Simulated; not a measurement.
The numbers below are computed, except where a source is named.
Correlation energies from several functionals, in hartree. Species: Al+ [Ne] 3s2; Tb4+ [Xe] 4f7; Cs+ [Xe]; Mn [Ar] 3d5 4s2. Level of theory: non-relativistic Kohn-Sham, PBE, spin-polarised, spherical densities, point nucleus (a radial shooting solver on a logarithmic mesh with Libxc functionals). Every spin shell is full or empty, so the densities are truly spherical. Functionals are evaluated on that one density, not self-consistently.

| functional | Al+ | Tb4+ | Cs+ | Mn |
|---|---|---|---|---|
| PW92 | -0.93079 | -6.2281 | -5.2404 | -2.0527 |
| PZ | -0.92838 | -6.2208 | -5.2411 | -2.0420 |
| Wigner | -0.61587 | -3.2331 | -2.8925 | -1.2141 |
| Chachiyo | -0.91346 | -6.1462 | -5.1732 | -2.0124 |
| PBE | -0.42273 | -3.5459 | -2.9490 | -1.0422 |
| PBEsol | -0.50049 | -3.9917 | -3.3312 | -1.2050 |
| LYP | -0.48156 | -3.2438 | -2.7713 | -1.0853 |
| PW91 | -0.46600 | -3.8258 | -3.1838 | -1.1376 |
| AM05 | -0.83760 | -5.8395 | -4.8891 | -1.8799 |
| OP (B88) | -0.46347 | -3.1736 | -2.6951 | -1.0370 |
| revTPSS | -0.44018 | -3.5800 | -2.9853 | -1.0688 |
| r2SCAN | -0.42958 | -3.5859 | -2.9562 | -1.0664 |

Timing: 4 timed runs behind this took 0.19 to 0.38 s of wall time each, on one thread (processor not recorded).
